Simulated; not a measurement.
The multiplicity was assumed; other spin states weren't computed. The geometry has D9h symmetry (within 0.05 Å) and had no frequency check at the DFT level, so a distortion to lower symmetry isn't ruled out.

Species: B9N9 (charge 0, multiplicity 1).

All values below come from PBE0-D3(BJ)/def2-SVP. No frequencies were computed at this level.

Input:
```yaml
crystal:
  periodic: [false, false, false]
  atoms:
    - { symbol: B, position_ang: [3.662758, -0.004789, -0.003701] }
    - { symbol: N, position_ang: [3.595598, 1.303349, -0.00409] }
    - { symbol: B, position_ang: [2.809784, 2.351309, -0.004285] }
    - { symbol: N, position_ang: [1.917311, 3.310073, -0.004363] }
    - { symbol: B, position_ang: [0.641597, 3.607227, -0.003676] }
    - { symbol: N, position_ang: [-0.658424, 3.767416, -0.002882] }
    - { symbol: B, position_ang: [-1.826639, 3.174974, -0.000926] }
    - { symbol: N, position_ang: [-2.925471, 2.46205, 0.001141] }
    - { symbol: B, position_ang: [-3.43993, 1.257463, 0.003229] }
    - { symbol: N, position_ang: [-3.823873, 0.00515, 0.005211] }
    - { symbol: B, position_ang: [-3.443954, -1.248393, 0.005754] }
    - { symbol: N, position_ang: [-2.933265, -2.454593, 0.005999] }
    - { symbol: B, position_ang: [-1.836394, -3.170546, 0.004562] }
    - { symbol: N, position_ang: [-0.669764, -3.766127, 0.002987] }
    - { symbol: B, position_ang: [0.630624, -3.608862, 0.001062] }
    - { symbol: N, position_ang: [1.907002, -3.31465, -0.000868] }
    - { symbol: B, position_ang: [2.802153, -2.358397, -0.002025] }
    - { symbol: N, position_ang: [3.590885, -1.312654, -0.003133] }
basis:
  gaussian: { orbitals: def2-svp }
hamiltonian:
  xc: pbe0
  dispersion: d3bj
relax:
  max_steps: 150
```

Output:

```
Functional definition: PBE0
2925 factors; integrals over basis functions are off by at most 2.8e-4 eV
mean field evaluation 1: about -19436.0514 eV, gradient 1.4e2 eV
mean field evaluation 2: about -19402.4147 eV, gradient 1.8e2 eV
mean field evaluation 4: about -19472.3033 eV, gradient 2.4e0 eV
mean field evaluation 8: about -19472.6234 eV, gradient 8.0e-2 eV
mean field evaluation 16: about -19472.6234 eV, gradient 4.2e-5 eV
mean field -19472.62338458 eV, -715.6057103651 hartree, gradient 4.2e-5 eV, S^2 0.000000; 0 other end points of the search recorded, 0 dependent functions left out
reference -19472.62343355 eV, -715.6057121646 hartree; 54, 54 occupied and 198, 198 virtual orbitals, 2925 factors
relax step   1: F+E_penalty+E_count = -19473.18437959 eV  Δ(F+E_penalty+E_count) = +0.000e0 eV  max|allowed force component| = 4.809e-1 eV/Å  Δτ_max = 0.0000 Å  (28 SCF iters, accepted)
these checks for a lower state are left out or cut short: starts, cluster_reference, orbital_swaps, neighbouring_geometries, increment
2925 factors; integrals over basis functions are off by at most 2.9e-4 eV
mean field -19472.65029539 eV, -715.6066993192 hartree, gradient 1.6e-5 eV, S^2 0.000000; 0 other end points of the search recorded, 0 dependent functions left out
reference -19472.65034443 eV, -715.6067011212 hartree; 54, 54 occupied and 198, 198 virtual orbitals, 2925 factors
relax step   2: F+E_penalty+E_count = -19473.20999859 eV  Δ(F+E_penalty+E_count) = -2.562e-2 eV  max|allowed force component| = 3.375e-1 eV/Å  Δτ_max = 0.0103 Å  (32 SCF iters, accepted)
these checks for a lower state are left out or cut short: starts, cluster_reference, orbital_swaps, neighbouring_geometries, increment
2925 factors; integrals over basis functions are off by at most 3.1e-4 eV
mean field -19472.70862668 eV, -715.6088429546 hartree, gradient 1.5e-5 eV, S^2 0.000000; 0 other end points of the search recorded, 0 dependent functions left out
reference -19472.70867562 eV, -715.6088447532 hartree; 54, 54 occupied and 198, 198 virtual orbitals, 2925 factors
relax step   3: F+E_penalty+E_count = -19473.27108044 eV  Δ(F+E_penalty+E_count) = -6.108e-2 eV  max|allowed force component| = 8.245e-2 eV/Å  Δτ_max = 0.0434 Å  (31 SCF iters, accepted)
these checks for a lower state are left out or cut short: starts, cluster_reference, orbital_swaps, neighbouring_geometries, increment
2925 factors; integrals over basis functions are off by at most 3.0e-4 eV
mean field evaluation 32: about -19472.3911 eV, gradient 1.9e0 eV
mean field -19472.71325331 eV, -715.6090129802 hartree, gradient 7.6e-6 eV, S^2 0.000000; 0 other end points of the search recorded, 0 dependent functions left out
reference -19472.71330229 eV, -715.6090147799 hartree; 54, 54 occupied and 198, 198 virtual orbitals, 2925 factors
relax step   4: F+E_penalty+E_count = -19473.27488445 eV  Δ(F+E_penalty+E_count) = -3.804e-3 eV  max|allowed force component| = 4.890e-3 eV/Å  Δτ_max = 0.0098 Å  (32 SCF iters, accepted)
2925 factors; integrals over basis functions are off by at most 3.0e-4 eV
mean field -19472.71325331 eV, -715.6090129802 hartree, gradient 7.6e-6 eV, S^2 0.000000; 1 other end points of the search recorded, 0 dependent functions left out
reference -19472.71330229 eV, -715.6090147799 hartree; 54, 54 occupied and 198, 198 virtual orbitals, 2925 factors
Total energy: -19473.27493342 eV, -715.6296543435 hartree
Atom 0 at     3.634156    -0.004857    -0.004168 Å, force     0.004631    -0.000174     0.000009 eV/Å
Atom 1 at     3.616628     1.310723    -0.005129 Å, force    -0.000970     0.000080     0.000158 eV/Å
Atom 2 at     2.787513     2.332310    -0.004751 Å, force     0.004486     0.002440    -0.000025 eV/Å
Atom 3 at     1.928223     3.328629    -0.004327 Å, force    -0.000741    -0.000476    -0.000241 eV/Å
Atom 4 at     0.636387     3.578041    -0.003383 Å, force     0.000764     0.004890    -0.000029 eV/Å
Atom 5 at    -0.662320     3.788743    -0.002407 Å, force     0.000217    -0.000723     0.000321 eV/Å
Atom 6 at    -1.812326     3.149584    -0.000269 Å, force    -0.002603     0.004030     0.000048 eV/Å
Atom 7 at    -2.942689     2.476294     0.001886 Å, force     0.000456    -0.000681    -0.000330 eV/Å
Atom 8 at    -3.413038     1.247548     0.003140 Å, force    -0.004273     0.002105     0.000017 eV/Å
Atom 9 at    -3.846352     0.005261     0.004363 Å, force     0.000583    -0.000121     0.000282 eV/Å
Atom 10 at    -3.416861    -1.238354     0.005001 Å, force    -0.004459    -0.001743    -0.000056 eV/Å
Atom 11 at    -2.950294    -2.468546     0.005567 Å, force     0.000401     0.000682    -0.000217 eV/Å
Atom 12 at    -1.821775    -3.144930     0.004444 Å, force    -0.002443    -0.004308     0.000042 eV/Å
Atom 13 at    -0.673529    -3.787261     0.003281 Å, force     0.000117     0.000872     0.000097 eV/Å
Atom 14 at     0.625693    -3.579728     0.001609 Å, force     0.001115    -0.004864     0.000011 eV/Å
Atom 15 at     1.918131    -3.333484    -0.000076 Å, force    -0.000665     0.000495     0.000027 eV/Å
Atom 16 at     2.780245    -2.339614    -0.001627 Å, force     0.004176    -0.002340    -0.000011 eV/Å
Atom 17 at     3.612207    -1.320359    -0.003161 Å, force    -0.000794    -0.000162    -0.000104 eV/Å
Dipole moment:    -0.000034    -0.000001    -0.000001 e Å
```

Cost: roughly 3 core-minutes.
